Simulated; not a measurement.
As II, 32 electrons, occupied as [Ar] 3d10 4s2 4p2 (the NIST ground configuration).

Method: Dirac Kohn-Sham, exchange-only LDA, spin-unpolarised, spherical densities, finite nucleus; open shells are shared between the two j in proportion to 2j + 1; Fermi nuclear charge, rms radius 4.0968 fm; computed with a radial shooting solver on a logarithmic mesh with Libxc functionals.

Energy parts (Ry):
| part | energy |
|---|---|
| total | -4509.20619 |
| kinetic | 4613.47349 |
| electron-nucleus | -10878.93464 |
| Hartree | 1910.97189 |
| exchange | -154.71694 |

Orbitals (lengths in bohr, moments of r in powers of bohr; r(90%) holds 90 % of the orbital's charge):
orbital      occ.  eigenvalue (Ry)      <r>  r(90%)  small-component weight
1s1/2           2        -860.0958  0.04556  0.0814                1.42e-02
2s1/2           2        -109.6235   0.2029   0.314                2.77e-03
2p1/2           2        -98.10285   0.1748   0.286                2.77e-03
2p3/2           4        -95.42161   0.1785   0.291                2.71e-03
3s1/2           2        -14.51322   0.5995   0.896                6.48e-04
3p1/2           2        -10.64340   0.6109   0.939                5.98e-04
3p3/2           4        -10.27352   0.6217   0.955                5.82e-04
3d3/2           4         -3.62987   0.6762    1.14                4.55e-04
3d5/2           6         -3.57625   0.6810    1.14                4.51e-04
4s1/2           2         -1.63838    1.879    2.80                8.65e-05
4p1/2    0.666667         -0.92392    2.308    3.53                5.77e-05
4p3/2     1.33333         -0.89925    2.349    3.59                5.59e-05
5s1/2           0         -0.32555    5.352    7.84                1.43e-05
4d3/2           0         -0.19782    5.212    8.36                1.19e-05
4d5/2           0         -0.19715    5.232    8.39                1.18e-05

The highest occupied level is 4p3/2 at -12.235 eV. For comparison, the ionisation energy in NIST's Atomic Spectra Database is 18.589 eV (measured). In exact Kohn-Sham theory the highest level is minus the ionisation energy, but local and semilocal functionals leave it too shallow, through self-interaction and a potential that decays too fast; potentials with the right tail come closer. The density falls to 0.001 e/bohr^3 at r = 3.99 bohr.

Beside tabulated values, note that spin-unpolarised runs miss the spin-polarisation part of the exchange energy of open shells.

Timing: the calculation behind this took 0.1 s (wall time) on one thread (processor not recorded).
